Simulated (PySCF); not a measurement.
An unknown is described by computed data only.

Formula: C7H11FOS.

| Property | Result |
| --- | --- |
| 13C NMR | chemical shifts (computed TMS as zero) by class: 98.6 (1 C), 91.1 (1 C), 85.7 (1 C), 80.2 (1 C), 65.6 (1 C), 34.8 (1 C), 16.7 (1 C) ppm [GIAO PBE0/pcSseg-1] |
| NMR, other nuclei | isotropic shieldings of nuclei other than C and H, by class: 274 (1 O), 320 (1 F), 357 (1 S) ppm [GIAO PBE0/pcSseg-1] |
| Dipole | 2.49 D [PBE0/pcSseg-1] |
| 1H NMR | chemical shifts (computed TMS as zero) by class: 5.28 (1 H), 4.60 (1 H), 4.58 (1 H), 3.08 (1 H), 2.53 (1 H), 1.97 (3 H), 1.29 (3 H) ppm [GIAO PBE0/pcSseg-1] |
| Rotational structure | rotational constants A, B, C: 1.810, 0.729, 0.643 GHz [GFN2-xTB] |

The electronic properties come from PySCF, for the isolated species, density fitting. Levels stand in brackets. One conformer (not necessarily the lowest) at the GFN2-xTB geometry, without solvent, vibrations or thermal averaging. NMR values are class means; diastereotopic atoms form classes of their own.

Question: What is the compound? Reason from the data.

Answer: Numbering: `[CH:1]#[C:2][C@@:3]([CH3:4])([F:5])[S:6][CH2:7][O:8][CH2:9][CH3:10]`. Its formula, C7H11FOS, gives 2 degrees of unsaturation: 0 rings and 2 π bonds in the structure found. 7 carbons fall into 7 classes; from least to most shielded: sp3 C–F carbon [C3] (98.6 ppm), terminal alkyne carbon [C1] (91.1 ppm), alkyne carbon [C2] (85.7 ppm), sp3 carbon bound to oxygen [C7] (80.2 ppm), sp3 carbon bound to oxygen [C9] (65.6 ppm), methyl carbon [C4] (34.8 ppm), methyl carbon [C10] (16.7 ppm). Hydrogen classes from least to most shielded: 1 H on an sp3 carbon bound to oxygen, C7 (5.28 ppm), 1 H on an sp3 carbon bound to oxygen, C7 (4.60 ppm), 1 H on an sp3 carbon bound to oxygen, C9 (4.58 ppm), 1 H on an sp3 carbon bound to oxygen, C9 (3.08 ppm), 1 H on a terminal alkyne carbon, C1 (2.53 ppm), 3 H on a methyl carbon, C4 (1.97 ppm), 3 H on a methyl carbon, C10 (1.29 ppm). The other shieldings belong to: 274 ppm, ether oxygen [O8]; 320 ppm, alkyl fluorine [F5]; 357 ppm, sulfide sulfur [S6]. The optimised geometry has point group C1 and is an asymmetric top. Structure: `C#C[C@@](C)(F)SCOCC`. Computed isomers that give other values at the same levels: `CS/C(=C\F)[C@@H](C)C(C)=O` (13C chemical shifts (computed TMS as zero) by class: 211.0 (1 C), 159.3 (1 C), 126.2 (1 C), 50.0 (1 C), 32.2 (1 C), 21.5 (1 C), 19.5 (1 C) ppm); `CCCC1=CC[C@@H](F)[S@@]1=O` (13C chemical shifts (computed TMS as zero) by class: 165.5 (1 C), 135.7 (1 C), 117.9 (1 C), 45.1 (1 C), 34.6 (1 C), 28.3 (1 C), 16.8 (1 C) ppm); `C=C(F)[C@H]1CC[S@](=O)CC1` (13C chemical shifts (computed TMS as zero) by class: 184.9 (1 C), 96.6 (1 C), 49.8 (2 C), 40.8 (1 C), 21.5 (2 C) ppm). The assignments are read from this structure; whether some other isomer fits the data as well wasn't checked. The mirror image fits equally.

The values belong to the conformer `[CH:1]#[C:2][C@@:3]([CH3:4])([F:5])[S:6][CH2:7][O:8][CH2:9][CH3:10]`: C2–C3–S6–C7 38°, C3–S6–C7–O8 -79°, S6–C7–O8–C9 -67°, C7–O8–C9–C10 174°.

Timing: 4 timed runs behind this (PBE0/pcSseg-1 NMR shielding; inputs of 21 atoms) took 51 to 89 s of wall time each, on one thread of various Arm Neoverse and Intel Xeon processors (where recorded). Some hosts were shared, so the times are rough.
